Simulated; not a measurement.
All-electron atom: Pa2+ in [Rn] 5f2 6d1 (the NIST ground configuration). Calculated with a radial shooting solver on a logarithmic mesh with Libxc functionals: non-relativistic Kohn-Sham, LDA (Slater exchange, Perdew-Wang correlation), spin-unpolarised, spherical densities, point nucleus; relativity is left out, which matters for an element this heavy.

Unscreened Slater integrals over Kohn-Sham orbitals (cm^-1).

\begin{tabular}{lr}
integral & value \\ \hline
F0(6d,6d) & 73608 \\
F2(6d,6d) & 39487 \\
F4(6d,6d) & 26464 \\
F0(6d,5f) & 89737 \\
F2(6d,5f) & 30844 \\
F4(6d,5f) & 16702 \\
G1(6d,5f) & 17947 \\
G3(6d,5f) & 13632 \\
G5(6d,5f) & 10321 \\
F0(6d,6p) & 84001 \\
F2(6d,6p) & 41577 \\
G1(6d,6p) & 47624 \\
G3(6d,6p) & 29860 \\
F0(6d,6s) & 86553 \\
G2(6d,6s) & 31115 \\
F0(5f,5f) & 147170 \\
F2(5f,5f) & 72998 \\
F4(5f,5f) & 47450 \\
F6(5f,5f) & 34738 \\
F0(5f,6p) & 116170 \\
F2(5f,6p) & 51047 \\
G2(5f,6p) & 32948 \\
G4(5f,6p) & 24490 \\
F0(5f,6s) & 125760 \\
G3(5f,6s) & 34598 \\
F0(6p,6p) & 102680 \\
F2(6p,6p) & 56285 \\
F0(6p,6s) & 108220 \\
G1(6p,6s) & 74202 \\
F0(6s,6s) & 115080 \\
\end{tabular}

Derived for the open shells (J is the average intra-shell exchange parameter used in DFT+U). 5f: F4/F2 = 0.650, F6/F2 = 0.476, J = (286 F2 + 195 F4 + 250 F6)/6435 = 6032 cm^-1. 6d: Racah B = F2/49 - 5 F4/441 = 505.8 cm^-1, C = 35 F4/441 = 2100 cm^-1, C/B = 4.15, F4/F2 = 0.670, J = (F2 + F4)/14 = 4711 cm^-1.

Time and hardware: the run behind this needed 0.13 s (wall time) on one thread (processor not recorded).
